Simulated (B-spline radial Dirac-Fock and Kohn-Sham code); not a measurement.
**X-ray scattering factor of No**

System: atomic nobelium, configuration [Rn] 5f13 6d1 7s2 (not the ground configuration).

Input file task.json (cfg lists n, l and occupation; rrms is the nuclear radius in fm):

```json
{"items": [{
  "Z": 102,
  "q": 0,
  "cfg": [[1, 0, 2], [2, 0, 2], [2, 1, 6], [3, 0, 2], [3, 1, 6], [3, 2, 10], [4, 0, 2], [4, 1, 6], [4, 2, 10], [4, 3, 14], [5, 0, 2], [5, 1, 6], [5, 2, 10], [5, 3, 13], [6, 0, 2], [6, 1, 6], [6, 2, 1], [7, 0, 2]],
  "A": 259,
  "rrms": 5.8989,
  "do": ["scatter"],
  "s": [0.0, 0.05, 0.1, 0.15, 0.2, 0.25, 0.3, 0.35, 0.4, 0.45, 0.5, 0.6, 0.7, 0.8, 0.9, 1.0, 1.1, 1.2, 1.4, 1.6, 1.8, 2.0, 2.5, 3.0, 3.5, 4.0, 5.0, 6.0],
  "pz": [0, 0.1, 0.14, 0.21, 0.3, 0.43, 0.62, 0.89, 1.3, 1.9, 2.7, 3.9, 5.6, 8.0, 12.0, 17.0, 24.0, 35.0, 50.0, 72.0, 100.0],
  "hv_scatter": [2000, 5000, 10000, 17479.3, 20000, 50000, 200000, 500000]
}]}
```

Command: `python xray_run.py task.json out`

Model: configuration-average Dirac-Fock orbitals. Program: a radial finite-basis atomic code. f₀ is the Fourier transform of the spherical electron density, S the Waller-Hartree incoherent function, and s = sin θ/λ. The electron scattering factor follows from the Mott-Bethe formula f_e = 0.023934 Å⁻¹·(Z − f₀)/s².

```tsv
s (Å⁻¹)	f₀	S	f_e (Å)
0	102.000	0.000	–
0.05	100.422	2.060	15.110
0.1	96.687	5.678	12.715
0.15	92.185	9.144	10.441
0.2	87.449	12.455	8.707
0.25	82.639	15.477	7.414
0.3	77.903	18.240	6.408
0.35	73.385	20.856	5.591
0.4	69.183	23.370	4.909
0.45	65.339	25.772	4.333
0.5	61.854	28.053	3.843
0.6	55.848	32.298	3.068
0.7	50.894	36.221	2.496
0.8	46.739	39.851	2.067
0.9	43.199	43.196	1.737
1	40.134	46.296	1.481
1.1	37.437	49.193	1.277
1.2	35.019	51.893	1.113
1.4	30.778	56.632	0.870
1.6	27.096	60.472	0.700
1.8	23.878	63.613	0.577
2	21.135	66.318	0.484
2.5	16.348	72.123	0.328
3	13.744	77.049	0.235
3.5	12.052	81.068	0.176
4	10.563	84.183	0.137
5	7.893	88.509	0.090
6	6.107	91.451	0.064
```

f₀ starts at the number of electrons, 102, and has fallen to half at s ≈ 0.70 Å⁻¹. The sum of ⟨r²⟩ over the electrons is 92.07 bohr². It fixes the forward electron scattering factor, f_e(0) = (a₀/3)Σ⟨r²⟩ = 16.241 Å.

Values without a named source are computed, but for edge energies of neutral atoms, which are taken from tables.
